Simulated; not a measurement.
The numbers below are computed, except where a source is named.
Kinetic energies: the exact non-interacting value of the Kohn-Sham orbitals and orbital-free approximations, in hartree. Species: Hg [Hg]; Cu+ [Ar] 3d10; Cr20+ [He] 2s2. Code: a radial shooting solver on a logarithmic mesh with Libxc functionals. Model: non-relativistic Kohn-Sham, r2SCAN, spin-polarised, spherical densities, point nucleus; meta-GGA in the generalised Kohn-Sham scheme. Every spin shell is full or empty, so the densities are truly spherical. Functionals are evaluated on that one density, not self-consistently.

\begin{tabular}{lrrr}
functional & Hg & Cu+ & Cr20+ \\ \hline
exact & 18408.9 & 1639.05 & 683.009 \\
Thomas-Fermi & 17560 & 1533.6 & 607.10 \\
von Weizsacker & 6519.9 & 819.07 & 593.68 \\
TF + vW/9 & 18284 & 1624.6 & 673.06 \\
TF + vW/5 & 18863 & 1697.4 & 725.84 \\
APBEK & 18418 & 1638.6 & 673.67 \\
revAPBEK & 18443 & 1642.6 & 678.75 \\
Perdew 92 & 18285 & 1624.8 & 673.19 \\
LKT & 21340 & 2027.5 & 1013.3 \\
DePristo-Kress & 18373 & 1635.7 & 665.53 \\
Ernzerhof & 18323 & 1631.1 & 686.16 \\
\end{tabular}

Timing: 3 timed runs behind this took 0.12 to 0.43 s of wall time each, on one thread (processor not recorded).
